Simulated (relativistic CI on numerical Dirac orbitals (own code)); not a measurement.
## Electric-dipole lines of Rf⁹⁴⁺

Calculated at this level of theory: Dirac-Coulomb-Breit CI, KLI orbitals optimised for each configuration, model QED (radiative potential, 1s self-energy scaled to tabulated hydrogen-like ionisation energies), unscaled Slater integrals (own radial code, finite nucleus).

Configurations in the expansion (outside the closed core 1s2): 2s²2p⁶, 2s²2p⁵3s, 2s²2p⁵3p, 2s²2p⁵3d, 2s2p⁶3s, 2s2p⁶3p, 2s²2p⁵4s, 2s2p⁶3d, 2s²2p⁵4p, 2s²2p⁵4d, 2s²2p⁵4f, 2s²2p⁴3s², 2s²2p⁴3s3p, 2s²2p⁵5s, 2s²2p⁴3s3d, 2s²2p⁵5p, 2s²2p⁴3p², 2s²2p⁵5d, 2s²2p⁵5f, 2s²2p⁵5g, 2s²2p⁴3p3d, 2s2p⁶4s, 2s2p⁵3s², 2s²2p⁴3d², 2s2p⁶4p, 2s2p⁶4d, 2s2p⁵3s3p, 2s2p⁶4f, 2s2p⁵3s3d, 2s2p⁵3p², 2s2p⁵3p3d, 2s2p⁶5s, 2s2p⁶5p, 2s2p⁶5d, 2s2p⁶5f, 2s2p⁶5g. Levels of other configurations are missing.

```csv
λ vac (Å),Lower,Upper,A (s⁻¹),E lower (eV),E upper (eV)
0.6466,2s²2p⁶ ¹S0 [1],2s²2p⁵3d ¹P°1 [17],1.16e+16,0.0,19174.7
1.8358,2s²2p⁵3p ³D3 [6],2s²2p⁵4d ³F°4 [38],5.61e+14,18444.0,25197.6
1.8392,2s²2p⁵3p ³P2 [8],2s²2p⁵4d ³D°3 [40],4.47e+14,18466.8,25208.2
1.8940,2s²2p⁵3d ³F°3 [11],2s²2p⁵4f ³G4 [42],1.13e+15,18699.2,25245.5
1.8974,2s²2p⁵3d ³D°2 [13],2s²2p⁵4f ³F3 [45],9.00e+14,18716.8,25251.3
1.9937,2s²2p⁵3d ³F°4 [14],2s²2p⁵4f ³G5 [46],1.14e+15,19106.5,25325.2
1.9968,2s²2p⁵3d ¹D°2 [15],2s²2p⁵4f ¹F3 [48],9.27e+14,19120.3,25329.6
2.0010,2s²2p⁵3d ³D°3 [16],2s²2p⁵4f ³F4 [49],1.01e+15,19134.9,25331.1
2.0148,2s²2p⁵3d ¹P°1 [17],2s²2p⁵4f ¹D2 [47],8.98e+14,19174.7,25328.4
4.0799,2s²2p⁵4d ³F°3 [35],2s²2p⁵5f ³G4 [78],1.99e+14,25021.3,28060.2
4.2699,2s²2p⁵4d ³F°4 [38],2s²2p⁵5f ³G5 [82],2.10e+14,25197.6,28101.2
4.3360,2s²2p⁵4f ³G4 [42],2s²2p⁵5g ³H°5 [86],3.44e+14,25245.5,28104.9
4.3401,2s²2p⁵4f ³F2 [44],2s²2p⁵5g ³G°3 [88],2.79e+14,25249.6,28106.3
4.3424,2s²2p⁵4f ³F3 [45],2s²2p⁵5g ³G°4 [89],3.06e+14,25251.3,28106.5
4.4219,2s²2p⁵4f ³G5 [46],2s²2p⁵5g ³H°6 [90],3.46e+14,25325.2,28129.1
4.4260,2s²2p⁵4f ¹D2 [47],2s²2p⁵5g ¹F°3 [91],3.09e+14,25328.4,28129.7
4.4265,2s²2p⁵4f ¹F3 [48],2s²2p⁵5g ¹G°4 [92],3.09e+14,25329.6,28130.5
4.4288,2s²2p⁵4f ³F4 [49],2s²2p⁵5g ³G°5 [93],3.23e+14,25331.1,28130.6
5.3274,2s²2p⁵3s ³P°2 [2],2s²2p⁵3p ³D3 [6],5.88e+13,16116.7,18444.0
5.3440,2s²2p⁵3p ³D2 [4],2s²2p⁵3d ³F°3 [11],4.23e+13,16379.1,18699.2
```

Terms are leading LS components. Brackets give the number of a level in order of energy, since labels repeat. The list gives strong lines, with weight on those to low levels, without lines whose two gauges differ by over a factor of 2.5, among the lowest 121 of 838 levels, so that lines to higher ones, which can be the strongest, are missing. Levels whose partners in the same complex of configurations lie outside the list can be far off, and so can their lines. Rates are taken at the computed energies, electric ones in the length gauge.

At this charge energies of transitions that change n are usually good to better than 1 %, and those within a shell (Δn = 0) to a few per cent.

From the table, what is the radiative lifetime of 2s²2p⁵3d ¹P°1?

The listed rates from this level add up to about 1.16e+16 s⁻¹, 100 % of its decay; with all channels τ = 8.65e-17 s.

LS names give the leading component of a level, which can be under half, so a name can repeat, a term be missing and a line seem to break the LS rules.

The run behind this took 1.9 s on one thread (processor not recorded).
